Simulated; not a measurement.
The same silylene extrusion along the group O, S, Se.

Program: an electronic-structure code. Geometries: PBE0-D4/def2-TZVP. ΔE: electronic, gas phase. CCSD(T)/CBS adds triple-zeta CCSD(T) − MP2 to the extrapolated MP2 energy (def2 sets, frozen cores). This one scheme is used for every species. DFT in def2-TZVPP. B3LYP here is the variant with VWN-RPA as its local correlation; programs differ in this. For Se outer-core shells are correlated without core-valence functions, which leaves a few kJ/mol of doubt a bond. Scalar relativity is left out up to krypton. One conformer a species, not always the lowest.

```json
{"reaction": "`BO[SiH2]C` → `BO` + `C[SiH]`", "B2PLYP (eV)": "3.33", "MP2/CBS(def2) (eV)": "3.57", "CCSD/CBS(def2) (eV)": "3.36", "B3LYP-D4 (eV)": "3.31"}
{"reaction": "`BS[SiH2]C` → `BS` + `C[SiH]`", "B2PLYP (eV)": "2.91", "MP2/CBS(def2) (eV)": "3.24", "CCSD/CBS(def2) (eV)": "2.96", "B3LYP-D4 (eV)": "2.91"}
{"reaction": "`B[Se][SiH2]C` → `B[SeH]` + `C[SiH]`", "B2PLYP (eV)": "2.97", "MP2/CBS(def2) (eV)": "3.34", "CCSD/CBS(def2) (eV)": "3.04", "B3LYP-D4 (eV)": "2.99"}
```

(1) Give the CCSD(T)/CBS values in the same order. (Best estimate.)

Largest T1 diagnostic: 0.015, for `BS`.

Results:

(1) The program gave: 3.36, 3.00, 3.08 eV.

Wall-clock times of runs on species here (5 to 11 atoms): PBE0-D4/def2-TZVPP single point (7 runs), 0.55 to 3.5 s each on 2 to 4 threads; PBE0-D4/def2-TZVP vibrational analysis (6 runs), 8 s to 2.4 min each on 2 threads. They ran on various AMD EPYC, Arm Neoverse and Intel Xeon processors (where recorded). Some hosts were shared, and the program was a development build.
